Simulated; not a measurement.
CH$_{4}$F$_{2}$NSi (`[CH2][Si](N)(F)F`) radical, relaxed with UKS PBE-D4/def2-SVP from a rough embedded geometry. The force threshold is 0.03 eV/Å; the program also tests the step.

Charge 0, multiplicity 2.

Start:

```xyz
9

C     0.407    1.397   -0.315
Si    0.373   -0.236    0.195
N    -1.213   -0.796    0.182
F     1.221   -1.184   -0.777
F     0.975   -0.400    1.657
H    -0.199    2.203    0.190
H     1.065    1.743   -1.122
H    -1.426   -1.019   -0.723
H    -1.204   -1.709    0.712
```

(1) How much energy does the relaxation release, and in how many steps? (Best estimate.)

(2) Which bonds change most? (An estimate is asked.)

(3) Give the relaxed structure. (An estimate is asked.)

Results:

(1) The calculation gave: 15.14 kcal/mol, in 12 steps, 2 of them rejected.

(2) The calculation gave: C1–Si2 from 1.711 to 1.838 Å; N3–H8 from 0.957 to 1.022 Å; Si2–F5 from 1.590 to 1.634 Å; Si2–F4 from 1.601 to 1.638 Å.

(3) The calculation gave: 
```xyz
9

C     0.422    1.446   -0.388
Si    0.439   -0.303    0.177
N    -1.149   -0.940    0.251
F     1.476   -1.129   -0.785
F     1.086   -0.495    1.666
H    -0.428    2.122   -0.197
H     1.286    1.906   -0.896
H    -1.809   -0.754   -0.507
H    -1.322   -1.853    0.679
```
